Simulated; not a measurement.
Values are calculated unless marked as measured or tabulated.
Mo IV, configuration [Ar] 3d10 4s2 4p5.5 4d3 4f0.5 (fractional occupations, a model configuration).

Level of theory: scalar-relativistic Kohn-Sham, PBE, spin-polarised, spherical densities, point nucleus; open shells are filled with parallel spins first (spin-orbit coupling, left out, can overturn this in heavy ions) (a radial shooting solver on a logarithmic mesh with Libxc functionals).

Energy parts (eV):
total: -110091.789
kinetic: 113519.128
electron-nucleus: -263893.913
Hartree: 43613.324
exchange-correlation: -3330.329

Orbitals (lengths in bohr, moments of r in powers of bohr; r(90%) holds 90 % of the orbital's charge):
| orbital | occ. | eigenvalue (eV) | r(90%) | <r^2> | <r^4> |
|---|---|---|---|---|---|
| 1s up | 1 | -19861.15 | 0.0630 | 0.001669 | 7.208e-06 |
| 1s down | 1 | -19861.07 | 0.0630 | 0.001669 | 7.208e-06 |
| 2s up | 1 | -2838.135 | 0.237 | 0.02785 | 0.001335 |
| 2s down | 1 | -2837.661 | 0.237 | 0.02785 | 0.001335 |
| 2p up | 3 | -2541.261 | 0.218 | 0.02192 | 0.0009571 |
| 2p down | 3 | -2540.864 | 0.218 | 0.02192 | 0.0009568 |
| 3s up | 1 | -514.5419 | 0.633 | 0.2106 | 0.06870 |
| 3s down | 1 | -514.2259 | 0.633 | 0.2105 | 0.06858 |
| 3p up | 3 | -417.2709 | 0.650 | 0.2156 | 0.07589 |
| 3p down | 3 | -416.9128 | 0.650 | 0.2155 | 0.07567 |
| 3d up | 5 | -259.1014 | 0.663 | 0.2071 | 0.08323 |
| 3d down | 5 | -258.5922 | 0.663 | 0.2067 | 0.08261 |
| 4s up | 1 | -101.6662 | 1.58 | 1.349 | 2.712 |
| 4s down | 1 | -98.7007 | 1.58 | 1.336 | 2.671 |
| 4p up | 3 | -75.2271 | 1.77 | 1.645 | 4.171 |
| 4p down | 2.5 | -72.0589 | 1.76 | 1.635 | 4.150 |
| 4d up | 3 | -37.3969 | 2.37 | 2.811 | 13.47 |
| 4d down | 0 | -34.1550 | 2.41 | 2.872 | 14.23 |
| 4f up | 0.5 | -11.8308 | 5.75 | 16.05 | 436.1 |

The highest occupied level is 4f up at -11.831 eV. The configuration is held as typed, so some empty levels lie below it. The density falls to 0.001 e/bohr^3 at r = 3.68 bohr.

Run time: the calculation behind this took 0.26 s of wall time on one thread (processor not recorded).
